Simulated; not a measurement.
Calculated with an electronic-structure code (gas phase, PBE0-D4/def2-TZVP geometries, no zero-point term in ΔE). CCSD(T)/CBS is the MP2 limit (def2-TZVPP, def2-QZVPP) plus CCSD(T) − MP2 in def2-TZVPP, frozen cores. DFT in def2-TZVPP. B3LYP here is the variant with VWN-RPA as its local correlation; programs differ in this. Each species was taken in one conformer, which may not be the lowest.

Consider the redistribution: `CO[SiH](N)S` + `O[SiH2][SiH3]` → `N[SiH2]S` + `CO[SiH](O)[SiH3]`.

```tsv
species	B3LYP-D4 energy (Eh)
`CO[SiH](N)S`	-860.23900
`O[SiH2][SiH3]`	-657.96001
`N[SiH2]S`	-745.60103
`CO[SiH](O)[SiH3]`	-772.59717
```

Q: Work out ΔE.

A: ΔE = (-745.60103) + (-772.59717) − (-860.23900) − (-657.96001) = 0.00081 Eh = +2.1 kJ/mol. CCSD(T)/CBS gives +2.6 kJ/mol.

Largest T1 diagnostic among the species: 0.012.

Leaving LDA and LC-ωPBE aside and taking each functional with its dispersion term where it has one, the values, not all of them listed here, spread over 4.3 kJ/mol, from B2PLYP to B97M-V.

Wall-clock times of runs on species here: PBE0-D4/def2-TZVP vibrational analysis (4 runs), 72 s to 4.1 min each. They ran on 2 to 4 threads of various AMD EPYC and Arm Neoverse processors (where recorded). Some shared hosts; development build.
